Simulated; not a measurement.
A nudged elastic band was laid between two geometries of AlF₂H₃O (7 atoms, charge 0, multiplicity 1).

Level of theory: RKS PBE-D4/def2-SVP.

```
movable images  : 5
climbing image  : yes
spring          : 5.0 eV/Å²
optimiser       : quadratic models (default)
start path      : through a guess of the saddle point
force threshold : 0.05 eV/Å
iteration limit : 60
end points      : relaxed
```

Image 0:

```xyz
7
Properties=species:S:1:pos:R:3
Al 0.087 0.020 0.150
H -0.016 0.768 1.548
F 1.454 0.236 -0.803
F -1.346 -0.332 -0.701
O 0.148 -1.916 0.676
H -0.676 -2.210 0.224
H 0.020 -2.091 1.630
```

Image 6:

```xyz
7
Properties=species:S:1:pos:R:3
Al 0.031 -0.580 -0.224
H 0.067 0.237 1.848
F 1.413 0.310 -0.498
F -1.438 0.124 -0.594
O 0.165 -2.242 0.143
H -0.599 -2.839 0.111
H 0.031 -0.535 1.938
```

Q: What changes between the two ends?

A: Bonds broken: Al1–H2, O5–H7. Bonds formed: H2–H7. AlF2H3O becomes AlF2HO + H2.

Q: Give the energies along the band, and the barrier.

A: It converged. The highest image is number 3 of 0 to 6, 0.69 eV above the first end and 0.63 eV above the last; the last end lies 0.06 eV above the first. A vibrational analysis at the climbing image gives one clearly imaginary mode, 998i cm⁻¹: a first-order saddle point. The orbitals stay closed-shell, which can raise the energy where a bond breaks towards radicals; this wasn't checked here.

```tsv
image	path coordinate (Å)	energy (eV)	Al1–H2 (Å)	O5–H7 (Å)	H2–H7 (Å)
0	0.00	0.00	1.59	0.98	2.86
1	0.53	0.06	1.60	0.98	2.33
2	1.05	0.26	1.63	1.01	1.70
3	1.58	0.69	1.76	1.27	1.07
4	1.99	0.34	1.98	1.71	0.83
5	2.40	0.10	2.19	2.15	0.78
6	2.81	0.06	2.23	2.48	0.78
```

Q: What is the geometry of the highest image?

A: 
```xyz
7
Properties=species:S:1:pos:R:3
Al 0.056 -0.249 -0.063
H 0.006 -0.058 1.689
F 1.461 0.364 -0.721
F -1.422 0.086 -0.770
O 0.154 -1.971 0.586
H -0.598 -2.587 0.488
H 0.015 -1.109 1.514
```

Q: What are the harmonic wavenumbers there?

A: 998i, 175, 222, 310, 352, 468, 662, 711, 811, 938, 1038, 1330, 1728, 1876, 3713 cm⁻¹.

Time of the run: 97 s on 1 thread of Arm Neoverse V2 (shared host), peak memory 0.13 GiB.
